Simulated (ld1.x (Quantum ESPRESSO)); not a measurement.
# Building the TM potential for thorium (Th) (PBE, scalar-relativistic).

| Item | Value |
| --- | --- |
| Element | thorium (Th) |
| Generator | ld1.x (Quantum ESPRESSO) 7.5 |
| Type | norm-conserving Troullier–Martins (Kleinman–Bylander form) |
| Functional | PBE |
| Relativity | scalar-relativistic |
| Frozen core | [Xe] 4f14 5d10 |
| Valence charge | 12 |
| Reference configuration | 5f0 6s2 6p6 6d2 7s2 7p0 |
| Partial waves | 6s (bound): rc 2.00 bohr; 6p (bound): rc 2.20 bohr; 6d (bound): rc 4.20 bohr; 5f (bound, empty): rc 2.10 bohr |
| Local potential | all-electron potential smoothed inside 1.70 bohr (lloc = -2) |
| Core correction | a·sin(br)/r model core, default radius (core density twice the valence density) |

Occupied shells without a wave of their own: 7s. They enter only through the test configuration that unscreens the potential, and ld1.x also counts them in the model core charge.

Poles of the logarithmic derivatives, all-electron (AE) and pseudo (PS). s: poles at 0.1, 3.1 (AE) and -0.0, 1.3, 3.6 (PS) Ry. p: poles at -1.7, 0.9, 4.1 (AE) and -1.7, 0.8, 3.3 (PS) Ry. d: poles at -0.1, 2.1 (AE) and -0.1, 2.0, 4.5 (PS) Ry. f: poles at -0.3, 1.5, 4.2 (AE) and -0.3, 1.5, 4.3 (PS) Ry. Test radius 4.57 bohr.

* Cutoffs needed: 40 Ry and 70 Ry (the cutoffs (Ry, on a coarse ladder) from which the occupation-weighted sum of valence levels, in a spherical-Bessel basis at the reference potential, stays within 10 and 1 mRy of its value at 400 Ry) The cutoffs count occupied waves only; the empty 5f level needs 60 Ry at the loose tolerance.
* Ghost test: no extra level below or beside the all-electron valence levels (s, p, d, f tested) (spherical-Bessel basis up to 400 Ry, 20 bohr box)
* Largest excitation error: -3795 meV (all-electron minus pseudo) for 5f0 6s2 6p6 6d1 7s0 7p0, out of 7 test configurations

The potential misses its own reference levels by up to 0.6 eV. ld1.x takes every shell without a wave as core, so the model core holds the 7s electrons as well and exchange and correlation see them twice. This cancels in the reference configuration, but the file is broken for other ones, and its errors say nothing about a proper core correction.

Time and hardware: the calculation behind this took 2.2 s of wall time on one thread (processor not recorded).
